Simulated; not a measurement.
A set of 12 reactions (ligand exchange), with CCSD(T)/CBS values in kJ/mol:

| reaction | ΔE |
| --- | --- |
| `C=C[CH2][GeH3]` + `N[SiH](O)F` → `O[SiH](F)[NH][GeH3]` + `C=CC` | -20.9 |
| `FB(S)[SiH2][SiH3]` + `BNC=C` → `BN(C=C)[SiH2][SiH3]` + `FBS` | -43.7 |
| `[GeH3][SbH2]` + `N=C1O[SiH2]1` → `[GeH3]/[N]=C1\O[SiH2]1` + `[SbH3]` | 39.1 |
| `O[SiH2]C#[C][GeH2][OH]` + `OBF` → `O[SiH2]OBF` + `C#[C][GeH2][OH]` | -61.0 |
| `B[SiH2]/C=C/O` + `BNC` → `BN(B)C` + `O/C=C/[SiH3]` | -132.2 |
| `N=C[CH2][SnH3]` + CH₃OH → `C[O][SnH3]` + `CC=N` | -24.7 |
| `F[SiH](F)[NH][GeH3]` + `N[SiH2]F` → `F[SiH2]N[SiH](F)F` + `[NH2][GeH3]` | 10.1 |
| `[AlH2][O][AlH2]` + `NCF` → `FC[NH][AlH2]` + `[OH][AlH2]` | 69.6 |
| `OB[Si](F)([SiH3])Cl` + H₂Te → `OB[TeH]` + `F[SiH]([SiH3])Cl` | -72.6 |
| `N=CS[CH2][AlH2]` + `C/C=C/N` → `C/C=C\[NH][AlH2]` + `CSC=N` | -103.1 |
| `BN[SiH2][SiH3]` + `O[SiH2]S` → `O[SiH2]S[SiH2][SiH3]` + `BN` | -28.7 |
| `B[Se][SiH2]Cl` + `CO[SiH2]N` → `CO[SiH2]N[SiH2]Cl` + `B[SeH]` | -15.6 |

Program: an electronic-structure code. Geometries: PBE0-D4/def2-TZVP. ΔE: electronic, gas phase. CCSD(T)/CBS adds triple-zeta CCSD(T) − MP2 to the extrapolated MP2 energy (def2 sets, frozen cores). This one scheme is used for every species. Double bonds are as drawn, so ΔE can hold a change between cis and trans. DFT in def2-TZVPP. B3LYP here is the variant with VWN-RPA as its local correlation; programs differ in this. Elements past krypton have def2 core potentials. For Ge, Sb, Se, Sn, Te outer-core shells are correlated without core-valence functions, which leaves a few kJ/mol of doubt a bond. Scalar relativity is left out up to krypton. One conformer a species, not always the lowest. Close contacts that the SMILES don't draw, and that count in the energies: Al···S 2.51 Å in `N=CS[CH2][AlH2]`.

(1) Give the mean, mean absolute and largest difference (level minus CCSD(T)/CBS, kJ/mol) for: PBE-D4, r2SCAN-D4, PBE0-D4, B3LYP-D4, ωB97M-V, PBE, r2SCAN, PBE0, B3LYP, HF/def2-TZVPP, MP2/def2-TZVPP, SCS-MP2/def2-TZVPP, MP2/def2-QZVPP, CCSD/CBS(def2). (Best estimate.)

The largest T1 diagnostic in the set is 0.017, for `N=C1O[SiH2]1` (customary mark 0.02).

CCSD(T)/CBS is a level of theory with its own doubt, and the functionals carry their triple-zeta basis error, so these figures describe this set and don't rank the functionals.

Answers

(1) The calculation gave: 
```tsv
level	mean	mean absolute	largest
PBE-D4	8.6	11.3	42.9
r2SCAN-D4	3.8	5.1	26.9
PBE0-D4	6.3	8.0	29.5
B3LYP-D4	-0.2	3.2	8.4
ωB97M-V	0.6	1.9	5.6
PBE	9.5	11.3	41.3
r2SCAN	4.2	5.4	26.6
PBE0	7.1	7.9	28.2
B3LYP	1.3	4.8	16.7
HF/def2-TZVPP	-9.4	15.1	-74.6
MP2/def2-TZVPP	-1.2	4.2	-8.5
SCS-MP2/def2-TZVPP	-3.5	5.0	-12.1
MP2/def2-QZVPP	-1.0	3.9	-10.3
CCSD/CBS(def2)	-1.1	2.4	-11.3
```

Wall times of runs on species here (3 to 16 atoms): PBE-D4/def2-TZVPP single point (48 runs), 0.3 to 13 s each on 2 to 4 threads, plus one NVIDIA H100 GPU for 3 of the runs; r2SCAN-D4/def2-TZVPP single point (48 runs), 0.6 to 12 s each on 2 to 4 threads, plus one NVIDIA H100 GPU for 3 of the runs; PBE0-D4/def2-TZVP relaxation (48 runs), 1.4 s to 2 min each on 2 to 4 threads, plus one NVIDIA H100 GPU for 5 of the runs; PBE0-D4/def2-TZVP vibrational analysis (37 runs), 1.5 s to 3.2 min each on 2 to 4 threads, plus one NVIDIA H100 GPU for 2 of the runs. They ran on various AMD EPYC, Arm Neoverse and Intel Xeon processors (where recorded). Some hosts and some GPUs were shared with other jobs. The program was a development build.
